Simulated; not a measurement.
## A correction line for r2SCAN-D4/def2-TZVPP: vertical ionisation energy

The vertical ionisation energy (cation less neutral) in eV of 7 molecular compounds of Zr: x at r2SCAN-D4/def2-TZVPP, y at CCSD(T)/def2-TZVPP. Shapes, held fixed at every level: PBE0-D4/def2-TZVP. Flexible molecules stand in one conformer, not always the lowest. Programs: an electronic-structure code.

| molecule | x (eV) | y (eV) |
| --- | --- | --- |
| Zr(NH2)4 | 8.13 | 8.94 |
| C3H9Cl2NOZr (SMILES CC[N](C)[Zr]([OH])([Cl])[Cl]) | 8.43 | 8.78 |
| CH6O3SZr (SMILES C[O][Zr]([OH])([OH])[SH]) | 8.77 | 8.99 |
| Zr(CH3)3(OH) | 8.79 | ? |
| Zr(CH3)(NH2)2Cl | 8.92 | 9.60 |
| C6H4OZr (SMILES C#[C][Zr]([OH])([C]#C)[C]#C) | 9.26 | 10.34 |
| CH3BrF2OZr (SMILES C[O][Zr]([F])([F])[Br]) | 10.41 | 10.90 |

Q: Fit y = c + s·x to the known rows and predict y for Zr(CH3)3(OH).

A: 
1. Means of the 6 rows: x = 8.9867, y = 9.592.
2. Σ(Δx)² = 3.1957, Σ(Δx·Δy) = 3.2066, so the slope is 3.2066/3.1957 = 1.0034.
3. Intercept: 9.592 − (1.0034) × 8.9867 = 0.575. The largest residual of the fit is 0.47.
4. Zr(CH3)3(OH): 0.575 + 1.0034 × 8.79 = 9.39 eV.

CCSD(T)/def2-TZVPP gives 9.36 eV, so the prediction is off by +0.03 eV, within the largest residual. Uncorrected, r2SCAN-D4/def2-TZVPP misses Zr(CH3)3(OH) by -0.57 eV, and the other rows by 0.60 on average. The line removes about 95 % of this miss, partly by chance. Left out in turn, the other rows are missed by 0.41 eV on average. Cations run unrestricted. For atoms past krypton def2 sets carry core potentials with scalar relativity. Relativity is left out for Br. Outer-core shells of Br, Zr are correlated, in sets that cover them unevenly.

Wall time of the runs with 9 to 17 atoms in the input: r2SCAN-D4/def2-TZVPP single point (7 runs), 2.5 to 15 s each on 2 to 4 threads, plus one NVIDIA H100 GPU for 5 of the runs; CCSD(T)/def2-TZVPP single point (7 runs), 4.5 to 25 s each on one NVIDIA H100 GPU, with 2 to 4 threads. They ran on 2 to 4 threads of AMD EPYC 7R13 (where recorded), plus one NVIDIA H100 GPU for 12 of the runs. The times give a sense of scale, and aren't a controlled comparison. Some hosts and some GPUs were shared, and the program was a development build.
